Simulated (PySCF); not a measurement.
# Electric field gradients and quadrupole coupling constants

Compound: In(AsH3)Me3, C3H12AsIn.
Geometry (PBE0-D3(BJ)/def2-SVP, Å), atoms numbered from 1 in this order:
```
atom  x, y, z in Å
In1   -0.0126   -0.0041   -0.6951
As2    0.0190   -0.0168    2.3071
H3     0.7505    1.0918    3.0382
H4     0.6376   -1.1453    3.1091
H5    -1.2434    0.0744    3.1425
C6     2.1649    0.0127   -0.8502
H7     2.4588   -0.0861   -1.9075
H8     2.6132   -0.8306   -0.3026
H9     2.5940    0.9510   -0.4677
C10   -1.1129    1.8770   -0.8228
H11   -1.1464    2.2119   -1.8721
H12   -0.6250    2.6710   -0.2371
H13   -2.1502    1.7645   -0.4734
C14   -1.0959   -1.8856   -0.9114
H15   -2.0422   -1.8687   -0.3493
H16   -0.4964   -2.7425   -0.5695
H17   -1.3428   -2.0484   -1.9728
```

Field gradients from the PBE0/pcSseg-1 (def2-TZVP on In) density (PySCF, non-relativistic but for the core potentials past Kr), principal values in atomic units, ordered |Vxx| ≤ |Vyy| ≤ |Vzz|:

```
atom     Vxx     Vyy      Vzz
 As2  1.1009  1.1097  -2.2106
```

Task: Find the asymmetry η = (Vxx − Vyy)/Vzz and the couplings χ = eQV/h (234.96 MHz × Q in barn × V in au), with Q(75As) = 0.314 b.

Result: 
```
atom                   environment  nucleus     η  χzz (MHz)  χxx (MHz)  χyy (MHz)
 As2  arsenic bonded to In and 3 H     75As  0.00     -163.1       81.2       81.9
```

The gradient is axial or nearly so (η below 0.05) at As2. 

Task: What is Vzz at As2 in SI units (1 au = 9.71736 × 10²¹ V/m²)?

Result: -2.2106 au = -21.482 × 10²¹ V/m².

Task: What couplings would deuterons (Q(2H) = 0.00286 b) have in place of the hydrogens, at this geometry?

Result: 
| atom | bonded to | bond length (Å) | Vzz (au) | η | χzz (kHz) |
| --- | --- | --- | --- | --- | --- |
| H3 | As2 | 1.516 | 0.1547 | 0.06 | 104 |
| H4 | As2 | 1.516 | 0.1546 | 0.06 | 104 |
| H5 | As2 | 1.516 | 0.1545 | 0.06 | 104 |
| H7 | C6 | 1.102 | 0.3029 | 0.04 | 204 |
| H8 | C6 | 1.101 | 0.3042 | 0.05 | 204 |
| H9 | C6 | 1.100 | 0.3048 | 0.05 | 205 |
| H11 | C10 | 1.102 | 0.3028 | 0.04 | 203 |
| H12 | C10 | 1.101 | 0.3046 | 0.05 | 205 |
| H13 | C10 | 1.100 | 0.3048 | 0.05 | 205 |
| H15 | C14 | 1.101 | 0.3044 | 0.05 | 205 |
| H16 | C14 | 1.100 | 0.3049 | 0.05 | 205 |
| H17 | C14 | 1.102 | 0.3030 | 0.04 | 204 |

Isolated species at its PBE0-D3(BJ)/def2-SVP geometry, gas phase. Atoms past krypton carry effective core potentials; spin–orbit coupling is left out. The calculation is non-relativistic apart from the core potentials, for arsenic too. With a basis this small, the couplings can be 20 % off.

The run behind these numbers computed NMR shieldings as well. Hardware: Intel Xeon 6975P-C, one thread (shared host). Cost: 31 s (with the writing of density and orbital grids), 1.2 GiB resident at most.
